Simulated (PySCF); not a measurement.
RuCp(CO)2(CN), C8H5NO2Ru (singlet state).
Geometry (PBE0-D3(BJ)/def2-SVP, Å), atoms numbered from 1 in this order:
```
atom  x, y, z in Å
Ru1    0.103    0.038   -0.606
C2     0.600   -0.892    1.376
C3    -0.816   -0.857    1.250
C4    -1.230    0.498    1.146
C5    -0.054    1.320    1.232
C6     1.069    0.467    1.374
H7     1.211   -1.786    1.485
H8    -1.468   -1.727    1.182
H9    -2.256    0.848    1.048
H10   -0.032    2.409    1.207
H11    2.105    0.786    1.475
C12    1.653   -0.277   -1.599
O13    2.617   -0.472   -2.180
C14   -0.503    1.272   -1.871
O15   -0.884    2.046   -2.621
C16   -0.796   -1.403   -1.647
N17   -1.346   -2.270   -2.194
```

Computed, not measured: PBE0-D3(BJ)/def2-SVP geometry optimisation, gas phase, def2 core potentials past Kr in PySCF.

Problem. Which atoms are bound to Ru1, and at what distances?

Solution. 8 atoms: C12 1.867 Å, C14 1.868 Å, C16 1.992 Å, C6 2.245 Å, C2 2.245 Å, C5 2.246 Å, C4 2.249 Å, C3 2.257 Å. The nearest atom not counted as bound is H8, at 2.96 Å.

Problem. List the angles at Ru1, the widest 15.

Solution. 
| angle | degrees | distance of the outer atoms (Å) |
| --- | --- | --- |
| C2–Ru1–C14 | 160.6 | 4.06 |
| C4–Ru1–C12 | 160.1 | 4.06 |
| C5–Ru1–C16 | 144.0 | 4.03 |
| C6–Ru1–C16 | 142.5 | 4.01 |
| C3–Ru1–C12 | 135.1 | 3.81 |
| C3–Ru1–C14 | 133.4 | 3.79 |
| C6–Ru1–C14 | 127.6 | 3.69 |
| C5–Ru1–C12 | 126.1 | 3.67 |
| C4–Ru1–C16 | 106.7 | 3.41 |
| C2–Ru1–C16 | 105.2 | 3.37 |
| C2–Ru1–C12 | 102.4 | 3.21 |
| C4–Ru1–C14 | 101.5 | 3.20 |
| C5–Ru1–C14 | 98.9 | 3.14 |
| C6–Ru1–C12 | 98.3 | 3.12 |
| C12–Ru1–C14 | 91.2 | 2.67 |

Problem. Describe the arrangement about Ru1 in numbers.

Solution. Angles from 36.8° to 160.6°. Some of the bound atoms are bonded to each other. The Ru–C distances aren't all alike: 1.867 to 2.257 Å.

Problem. What are the other bond lengths?

Solution. C2–C3, C3–C4, C5–C6 1.420 Å; C2–C6, C4–C5 1.437 Å; C12–O13, C14–O15 1.142 Å; C16–N17 1.164 Å. (A selection.)

Problem. Give some angles away from the centre.

Solution. Ru1–C2–C3 72.0°, C3–C2–C6 107.6°, C2–C3–C4 108.6°, Ru1–C12–O13 178.5°, Ru1–C16–N17 176.6°.

Point group: near Cs, missed by 0.09 Å at most; the miss may be what the optimiser left on a soft mode. Charge 0, singlet. PBE0-D3(BJ)/def2-SVP frequencies: not computed here.

Hardware: one thread, Intel Xeon at 2.50 GHz (x86_64), no GPU (shared host). Cost: 25 min wall, 21 min CPU, 1.1 GiB resident at most. These figures are those of the optimisation.
